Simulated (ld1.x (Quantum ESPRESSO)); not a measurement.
## Building the PAW potential for einsteinium (Es) (LDA (PZ), scalar-relativistic).

Es, PAW, made with ld1.x (Quantum ESPRESSO) 7.5 (LDA (PZ), scalar-relativistic). Core [Xe] 4f14 5d10, reference 5f11 6s2 6p6 6d0 7s2 7p0. Waves: 6s (bound): rcut 1.65, rcutus 1.70 bohr; 7s (bound): rcut 1.65, rcutus 1.70 bohr; 6p (bound): rcut 2.15, rcutus 2.45 bohr; 7p (bound, empty): rcut 2.15, rcutus 2.45 bohr; 6d (bound, empty): rcut 2.25, rcutus 3.10 bohr; 6d channel at 3.45 Ry: rcut 2.25, rcutus 3.10 bohr; 5f (bound): rcut 1.40, rcutus 1.55 bohr; 5f channel at 0.7 Ry: rcut 1.40, rcutus 1.55 bohr. Local part: all-electron potential smoothed inside 1.40 bohr (lloc = -1). Core correction: a·sin(br)/r model core, default radius (ld1.x builds one for every PAW set, though the input has nlcc=.false.). Augmentation charge: BESSEL, radius 1.40 bohr.

All-electron outer shells of the reference configuration (LDA (PZ), scalar-relativistic, ld1.x):

| shell | level (eV) | outermost node (bohr) | outermost maximum (bohr) |
| --- | --- | --- | --- |
| 5p | -272.09 | 0.36 | 0.62 |
| 5d | -131.49 | 0.38 | 0.69 |
| 6s | -58.44 | 0.67 | 1.15 |
| 6p | -24.74 | 0.77 | 1.43 |
| 5f | -4.69 | 0.38 | 0.84 |
| 7s | -4.22 | 1.53 | 3.21 |
| 7p | -0.91 | 2.02 | 4.98 |
| 6d | -0.81 | 0.93 | 2.41 |

(1) What does a ghost test show?

(2) Is the overlap operator S = 1 + Σ q|β⟩⟨β| positive definite (Bessel basis up to 400 Ry)?

## Answers

(1) Ghost state, extra bound levels that the all-electron valence spectrum of the same l lacks: s at -63.6 eV (p not tested). A true bound ghost makes a file unfit for plane-wave use. The logarithmic derivative shows an extra or strongly shifted pseudo pole above the reference energy (p near 0.98 Ry).

(2) No: its lowest eigenvalue is -0.167, in the p channel, so the generalised eigenproblem breaks down once the basis is large enough.

Its largest configuration-test error is -15 meV (5f11 6s2 6p6 6d0 7s0 7p0). Test run stopped at test 5 of 9 (negative rho), 2 before it not solved. Not counted: 5f10 6s2 6p6 6d0 7s0 7p0 (pseudo-atom not self-consistent, printed error +777 meV); 5f10 6s2 6p6 6d0 7s2 7p0 (pseudo-atom not self-consistent, printed error +573 meV).

Its overlap operator is not positive definite in a basis up to 400 Ry (lowest eigenvalue p -0.17), so the file is unfit for use: the generalised eigenproblem breaks down once the basis is large enough, and its test numbers describe a broken file.

Cost: the calculation behind this took 3.5 s on one thread (processor not recorded).
